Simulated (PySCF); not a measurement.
# What settings do to a single point of YbF3(NH3)

The sound run of YbF3(NH3) (singlet in the valence; each metal's 4f electrons, 13 of them, lie in its core potential, out of spins and levels) uses PySCF 2.14.0, RKS PBE0, Yb lcecp-1-SVP with ECP59, F def2-SVP, N def2-SVP, H def2-SVP; non-relativistic Hamiltonian with scalar-relativistic core potentials where named; density fitting; no spin-orbit coupling, grid (50, 194), threshold 1e-8 Eh and 55 cycles, at the relaxed geometry:

```xyz
8

Yb    0.0905   -0.0905    0.0905
F     1.0493    1.3644    1.0493
F    -1.3644   -1.0493    1.0493
F     1.0493   -1.0493   -1.3644
N    -1.3150    1.3150   -1.3150
H    -1.9247    1.9247   -0.7661
H    -0.7661    1.9247   -1.9247
H    -1.9247    0.7661   -1.9247
```

There Yb1 has a Mulliken charge of 1.14 e and the dipole about the centre of mass is 5.97 D. Each run below changes one thing and starts from free metal ions and neutral atoms unless it says otherwise; with 55 cycles, smearing, a level shift and second-order steps follow where DIIS fails, and their cycles count. Energy shifts count from the sound run. On f atoms grids over 110 angular points are at least (60, 302).

```csv
change,outcome,cycles,energy shift (eV),largest force component (eV/Å),charge on Yb1 (e),dipole about the centre of mass (D)
all coordinates × 0.94,converged,8,0.97,2.66,1.01,5.63
"grid (10, 14)",converged,8,-13.99,24.44,1.15,5.32
"charge changed by +1, spin kept, limit 77 cycles",refused,–,–,–,–,–
threshold 1e-05,converged,6,0.0000,0.01,1.14,5.97
```

(1) How does the run with this change end: start from a density of up to 30 smeared cycles (not counted)?

Unsound on purpose, so not properties of the compound: grid (10, 14).

Forces carry noise of the integration grid, about 0.01 to 0.03 eV/Å.

An lcecp potential fixes the number of 4f electrons, so in runs with it no electron can move into or out of that shell.

Answers

(1) outcome converged, cycles 6, energy shift (eV) 0.0000, largest force component (eV/Å) 0.01, charge on Yb1 (e) 1.14, dipole about the centre of mass (D) 5.97.

Run times: 6 of the runs behind this (PySCF; inputs of 8 atoms) needed 2.8 to 36 s of wall time each (median 4.4 s), on 2 threads of Arm Neoverse V1. The hosts were shared with other jobs, which can slow a run.
